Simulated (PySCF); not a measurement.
Inner-shell spinors of the heavy atoms in SMILES CO[BH][BiH2], CH$_{6}$BBiO

Geometry (Å), atoms numbered from 1 in this order:
```xyz
10

C     1.302    0.905    0.099
O     1.029   -0.398    0.547
B     0.006   -1.182    0.201
Bi   -1.699   -0.693   -1.376
H     1.457    1.555    0.973
H     0.479    1.312   -0.509
H     2.228    0.895   -0.496
H    -0.014   -2.283    0.706
H    -2.899   -1.165   -0.129
H    -1.840    1.036   -0.893
```

Level of theory for the core levels: PBE0/pcJ-1 (dyall-v2z on Bi), isolated molecule, Gaussian nuclear model, PBE0-D3(BJ)/def2-SVP geometry (PySCF 2.14.0).

Spinor energies are not binding energies: they lack relaxation and carry the functional's self-interaction error, while the splittings of deep shells compare well with spectra.

Q: List the spinor energies −ε of Bi4 between 25 eV and 9 keV with their spin–orbit splittings (spin–orbit X2C-1e with SNSO screening).

A: 
```csv
shell,−ε (eV),splitting (eV)
3s,3949.6,
3p1/2,3659.3,520.24
3p3/2,3139.1,
3d3/2,2664.4,110.27
3d5/2,2554.2,
4s,916.0,
4p1/2,789.4,128.79
4p3/2,660.6,
4d3/2,454.4,24.35
4d5/2,430.1,
4f5/2,160.70,5.50
4f7/2,155.20,
5s,162.53,
5p1/2,118.09,24.83
5p3/2,93.26,
5d3/2,30.55,3.11
5d5/2,27.45,
```

Q: What binding energies does ΔSCF with one localised hole give?

A: 
```
atom   line  binding energy (eV)  −ε less binding energy (eV)  partner line (eV)
 Bi4  4f7/2               162.29                        -7.09       4f5/2 167.79
```

−ε falls short of the binding energy where the functional's self-interaction lifts the orbital by more than relaxation lowers the ion. The partner line adds the orbital splitting. Absolute values are off by a few eV, shifts between compounds are better.

The PySCF run behind this (10 atoms in its input) needed 4.1 min of wall time on one thread of Arm Neoverse V2, with a peak memory of 1.6 GiB. The host was shared, so the time is rough.
